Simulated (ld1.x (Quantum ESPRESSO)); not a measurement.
## Building the ultrasoft potential for calcium (PBE, scalar-relativistic).

- Element: calcium
- Generator: ld1.x (Quantum ESPRESSO) 7.5
- Type: ultrasoft
- Functional: PBE
- Relativity: scalar-relativistic
- Frozen core: [Ne]
- Valence charge: 10
- Reference configuration: 3s2 3p6 3d0 4s1.75 4p0.25
- Partial waves: 3s (bound): rcut 1.55, rcutus 1.95 bohr; 4s (bound): rcut 1.55, rcutus 1.95 bohr; 3p (bound): rcut 0.40, rcutus 0.45 bohr; 4p (bound): rcut 0.40, rcutus 0.45 bohr; 3d (bound, empty): rcut 2.45, rcutus 3.20 bohr; 3d channel at 0.7 Ry: rcut 2.45, rcutus 3.20 bohr; 4f channel at 0.45 Ry: rcut 3.25, rcutus 3.55 bohr; 4f channel at 2.6 Ry: rcut 3.25, rcutus 3.55 bohr
- Local potential: all-electron potential smoothed inside 1.70 bohr (lloc = -1)
- Core correction: Bessel-smoothed model core inside 0.30 bohr
- Augmentation charge: PSQ, radius 0.30 bohr

(1) Is a potential produced?

Results:

(1) No. ld1.x (Quantum ESPRESSO) 7.5 stopped with "find_q: too many iterations": no Bessel wave vectors were found that match the logarithmic derivative at the chosen radius.

The run behind this lasted 0.69 s of wall time on one thread (processor not recorded).
